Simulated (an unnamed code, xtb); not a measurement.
Relative energy of two isomers of CH9FSi3

Structure X: `C[SiH2][Si@@H](F)[SiH3]`, a singlet. Structure Y: `C[SiH2][SiH2][SiH2]F`, a singlet. Both are isolated molecules in the gas phase, relaxed with r2SCAN-D4/def2-SVP; each stands in its lowest conformer found.

Question: Which of the two would you expect CCSD(T)/def2-SVP + ΔMP2/def2-TZVPP electronic energies to favour?

Answer: Structure Y; the calculation gives E(Y) − E(X) = −10.1 kJ/mol.

Level by level:

| level | geometry | E(Y) − E(X) (kJ/mol) | departure from the last row (kJ/mol) | job, with rough time for the two |
| --- | --- | --- | --- | --- |
| r2SCAN-D4/def2-SVP | r2SCAN-D4/def2-SVP | −14.4 | −4.2 | optimisation, 72 s |
| HF/def2-SVP | r2SCAN-D4/def2-SVP | −11.6 | −1.4 | part of the CCSD(T) run |
| MP2/def2-SVP | r2SCAN-D4/def2-SVP | −17.4 | −7.3 | part of the CCSD(T) run |
| CCSD(T)/def2-SVP | r2SCAN-D4/def2-SVP | −15.9 | −5.7 | single point |
| CCSD(T)/def2-SVP + ΔMP2/def2-TZVPP | r2SCAN-D4/def2-SVP | −10.1 |  | single point, 52 s |

As drawn, both hold the same kinds of bond in the same numbers.

None of the levels shown reverses the order. The largest departure from CCSD(T)/def2-SVP + ΔMP2/def2-TZVPP is that of MP2/def2-SVP, 7.3 kJ/mol. A small imaginary or near-zero mode remains, so no thermal terms are given. Levels run at GFN2-xTB geometries aren't shown. The last row adds to CCSD(T) the change of the MP2 difference between the two basis sets, here +5.7 kJ/mol.

The correlated steps freeze 17 core orbitals. Programs: unnamed code, xtb 6.7.1; the last row on 2 threads of Intel(R) Xeon(R) Processor @ 2.70GHz on a shared host.

Wall-clock times with 14 atoms in the input: unnamed code (10 runs), 0.28 to 43 s each. They ran on 2 threads of Intel Xeon at 2.7 GHz. Each time covers all that its run computed. The machines were shared, so the times are rough. The unnamed code was a development build.
